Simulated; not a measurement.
The gradient vanishes at this geometry of MoH3.

```xyz
4

Mo    -0.0110     0.0017     0.4530
H      1.5882    -0.0021    -0.1129
H     -0.7864     1.3732    -0.1761
H     -0.7907    -1.3728    -0.1638
```
Charge 0, spin multiplicity 2.

A frequency calculation with B3LYP (VWN5)/def2-TZVP with def2 ECPs, unrestricted follows. What does it show?

Minimum. Harmonic wavenumbers (cm⁻¹): 483, 617, 618, 1878, 1878, 1917. At this level the state lies 0.64 eV above the end found at multiplicity 4. <S²> is 1.75 against 0.75 for a pure state, so the energy is that of a mixture of spin states. Spin–orbit coupling is left out, which matters for heavy atoms.
